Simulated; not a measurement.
`C[O][SnH]([NH2])[O]C`, relaxed with RKS PBE0-D4/def2-TZVP from a GFN2-xTB geometry. The force threshold is 0.005 eV/Å; the program also tests the step.

Charge 0, multiplicity 1. Sn takes the def2 core potential.

Start:

```xyz
15

C    -0.928    2.501   -0.612
O     0.053    1.598   -1.061
Sn    0.848    0.097   -0.056
N     1.683   -1.101   -1.438
O    -0.706   -0.856    0.736
C    -0.626   -1.985    1.567
H    -0.520    3.209    0.111
H    -1.785    1.991   -0.172
H    -1.257    3.048   -1.497
H     1.995    0.553    1.123
H     0.960   -1.625   -1.923
H     2.172   -0.569   -2.150
H    -1.656   -2.279    1.774
H    -0.127   -1.765    2.513
H    -0.109   -2.816    1.085
```

(1) By how much does the energy fall, and how many steps does the optimiser take? (Estimate.)

(2) Which bonds change most? (Best estimate.)

(3) Give the relaxed structure. (Best estimate.)

Answers

(1) The program gave: 2.13 kcal/mol, in 16 steps, 1 of them rejected.

(2) The program gave: Sn3–O5 from 1.988 to 1.957 Å; O2–Sn3 from 1.974 to 1.953 Å; C6–H14 from 1.091 to 1.099 Å; C1–H7 from 1.091 to 1.099 Å.

(3) The program gave:
```xyz
15

C    -0.974    2.410   -0.550
O    -0.021    1.569   -1.157
Sn    0.805    0.116   -0.147
N     1.556   -1.239   -1.418
O    -0.752   -0.684    0.727
C    -0.609   -1.846    1.507
H    -0.532    3.040    0.235
H    -1.805    1.847   -0.109
H    -1.380    3.073   -1.319
H     1.960    0.643    0.994
H     1.002   -1.350   -2.258
H     2.515   -1.070   -1.692
H    -1.603   -2.155    1.845
H     0.008   -1.677    2.401
H    -0.170   -2.678    0.942
```

Wall-clock time of a run on this molecule (15 atoms): PBE0-D4/def2-TZVP relaxation, 36 s. It ran on one NVIDIA H100 GPU, with 2 threads of AMD EPYC 7R13. The host and GPU were shared, so the time is rough. The program was a development build.
